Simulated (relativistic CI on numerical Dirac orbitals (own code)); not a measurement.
# Forbidden transitions in Sg XCIX

Computed by Dirac-Coulomb-Breit CI, separate exchange-only KLI orbitals for each configuration, QED by a radiative potential, unscaled Slater integrals (own radial code, finite nucleus).

Configurations in the expansion (outside the closed core 1s2): 2s2 2p4, 2s 2p5, 2p6, 2s2 2p3 3s, 2s2 2p3 3p, 2s2 2p3 3d, 2p5 3s, 2p5 3p, 2s 2p4 3s, 2p5 3d, 2s 2p4 3p, 2s2 2p3 4s, 2s2 2p3 4p, 2s 2p4 3d, 2s2 2p3 4d, 2s2 2p2 3s2, 2s2 2p3 4f, 2s2 2p2 3s 3p, 2s2 2p3 5s, 2s2 2p2 3s 3d, 2s2 2p3 5p, 2s2 2p2 3p2, 2s2 2p3 5d, 2s2 2p3 5f, 2s2 2p3 5g, 2s2 2p2 3p 3d, 2s 2p3 3s2, 2s2 2p2 3d2, 2s 2p4 4s, 2s 2p4 4p, 2s 2p3 3s 3p, 2s 2p4 4d, 2s 2p4 4f, 2s 2p3 3s 3d, 2s 2p3 3p2, 2s 2p3 3p 3d. Levels of other configurations are missing.

```csv
λ vac (nm),Lower,Upper,Type,A (s⁻¹),gf,Branching (%)
0.04286,2s2 2p4 3P_2 [1],2s 2p4 3d 3D_1 [121],E2,2.63e+13,2.17e-03,2.0
0.04311,2s2 2p4 3P_2 [1],2s 2p4 3d 5D_2 [115],E2,2.67e+13,3.73e-03,5.8
0.04311,2s2 2p4 3P_2 [1],2s 2p4 3d 5D_3 [114],E2,5.31e+13,1.04e-02,5.9
0.04312,2s2 2p4 3P_2 [1],2s 2p4 3d 3F_4 [113],E2,9.60e+13,2.41e-02,31.5
0.04425,2s2 2p4 3P_2 [1],2s2 2p3 3p 1D_2 [82],E2,6.61e+12,9.70e-04,6.1
0.04426,2s2 2p4 3P_2 [1],2s2 2p3 3p 3P_1 [81],E2,4.58e+12,4.04e-04,4.3
0.04435,2s2 2p4 1S_0 [2],2s2 2p3 3p 3D_2 [83],E2,1.05e+13,1.55e-03,11.2
0.04438,2s2 2p4 3P_2 [1],2s2 2p3 3p 3D_3 [80],E2,6.51e+12,1.35e-03,7.4
0.04438,2s2 2p4 3P_2 [1],2s2 2p3 3p 1P_1 [79],E2,7.19e+12,6.37e-04,8.0
0.04438,2s2 2p4 3P_2 [1],2s2 2p3 3p 3F_4 [78],E2,1.20e+13,3.20e-03,13.1
0.04440,2s2 2p4 3P_2 [1],2s2 2p3 3p 3P_2 [77],E2,4.47e+12,6.60e-04,4.9
0.04440,2s2 2p4 3P_2 [1],2s2 2p3 3p 3P_0 [76],E2,1.22e+13,3.60e-04,12.8
0.04440,2s2 2p4 3P_2 [1],2s2 2p3 3p 5P_3 [75],E2,5.58e+12,1.16e-03,6.1
0.04569,2s2 2p4 3P_2 [1],2s2 2p3 4f 3F_3 [73],E2,4.59e+13,1.01e-02,3.4
0.04569,2s2 2p4 3P_2 [1],2s2 2p3 4f 3F_4 [71],E2,7.68e+13,2.16e-02,5.5
0.04586,2s2 2p4 1S_0 [2],2s2 2p3 4f 1D_2 [74],E2,4.21e+13,6.63e-03,3.1
0.04639,2s2 2p4 3P_2 [1],2s2 2p3 4p 3P_1 [56],E2,4.07e+12,3.94e-04,2.4
0.04639,2s2 2p4 3P_2 [1],2s2 2p3 4p 3D_3 [55],E2,4.13e+12,9.33e-04,2.3
0.06073,2s2 2p4 1D_2 [4],2s2 2p3 3d 3F°_4 [101],M2,2.06e+12,1.02e-03,19.6
0.06076,2s2 2p4 3P_2 [1],2s2 2p3 3d 3F°_4 [23],M2,1.38e+12,6.88e-04,52.1
0.06251,2s2 2p4 3P_2 [1],2s2 2p3 3p 3P_0 [18],E2,2.45e+13,1.43e-03,22.7
0.06252,2s2 2p4 3P_1 [3],2s2 2p3 3p 1D_2 [82],E2,4.28e+12,1.25e-03,4.0
0.06254,2s2 2p4 3P_1 [3],2s2 2p3 3p 3P_1 [81],E2,6.83e+12,1.20e-03,6.4
0.06256,2s2 2p4 1D_2 [4],2s2 2p3 3p 1D_2 [82],E2,1.17e+13,3.44e-03,10.9
0.06258,2s2 2p4 1D_2 [4],2s2 2p3 3p 3P_1 [81],E2,8.37e+12,1.47e-03,7.8
0.06278,2s2 2p4 3P_1 [3],2s2 2p3 3p 3D_3 [80],E2,2.25e+12,9.30e-04,2.6
0.06281,2s2 2p4 3P_2 [1],2s2 2p3 3p 3P_1 [16],E2,9.68e+12,1.72e-03,11.5
0.06282,2s2 2p4 1D_2 [4],2s2 2p3 3p 3D_3 [80],E2,2.67e+12,1.11e-03,3.0
0.06282,2s2 2p4 3P_1 [3],2s2 2p3 3p 3P_2 [77],E2,3.94e+12,1.17e-03,4.4
0.06282,2s2 2p4 3P_2 [1],2s2 2p3 3p 3D_3 [15],E2,9.68e+12,4.01e-03,11.5
0.06283,2s2 2p4 1D_2 [4],2s2 2p3 3p 3F_4 [78],E2,4.82e+12,2.57e-03,5.2
0.06283,2s2 2p4 3P_1 [3],2s2 2p3 3p 5P_3 [75],E2,2.60e+12,1.08e-03,2.9
0.06287,2s2 2p4 1D_2 [4],2s2 2p3 3p 5P_3 [75],E2,2.21e+12,9.19e-04,2.4
0.06300,2s2 2p4 1S_0 [2],2s2 2p3 3p 3P_2 [17],E2,4.86e+12,1.45e-03,5.8
0.06315,2s 2p5 3P°_2 [5],2s 2p4 3p 5D°_4 [95],E2,4.30e+12,2.31e-03,2.1
0.07099,2s2 2p4 3P_1 [3],2s2 2p3 3p 3D_1 [37],E2,5.32e+12,1.21e-03,35.1
0.07104,2s2 2p4 1D_2 [4],2s2 2p3 3p 3D_1 [37],E2,5.32e+12,1.21e-03,35.1
0.07105,2s2 2p4 1D_2 [4],2s2 2p3 3p 3P_2 [36],E2,7.21e+12,2.73e-03,25.1
0.07138,2s2 2p4 3P_2 [1],2s2 2p3 3p 3P_1 [13],E2,1.04e+13,2.39e-03,76.6
0.07139,2s2 2p4 3P_2 [1],2s2 2p3 3p 3D_2 [12],E2,1.45e+13,5.55e-03,72.8
0.07141,2s2 2p4 3P_1 [3],2s2 2p3 3p 3F_3 [35],E2,2.06e+12,1.10e-03,12.7
0.07145,2s2 2p4 3P_1 [3],2s2 2p3 3p 3F_2 [34],E2,9.01e+12,3.45e-03,61.3
0.07146,2s2 2p4 1D_2 [4],2s2 2p3 3p 3F_3 [35],E2,1.23e+13,6.62e-03,76.1
0.07184,2s2 2p4 1S_0 [2],2s2 2p3 3p 3D_2 [12],E2,4.03e+12,1.56e-03,20.2
0.15141,2s2 2p4 3P_2 [1],2s2 2p4 3P_1 [3],M1,3.61e+12,3.72e-03,70.6
```

Terms are leading LS components. Brackets give the number of a level in order of energy, since labels repeat. The list gives strong lines, with weight on those to low levels, among the lowest 282 of 1883 levels, so that lines to higher ones, which can be the strongest, are missing. Levels whose partners in the same complex of configurations lie outside the list can be far off, and so can their lines. Rates are taken at the computed energies, electric ones in the length gauge.

At this charge energies of transitions that change n are usually good to better than 1 %, and those within a shell (Δn = 0) to a few per cent.

LS names give the leading component of a level, which can be under half, so a name can repeat, a term be missing and a line seem to break the LS rules.

Run time: the calculation behind this took 5 s on one thread (processor not recorded).
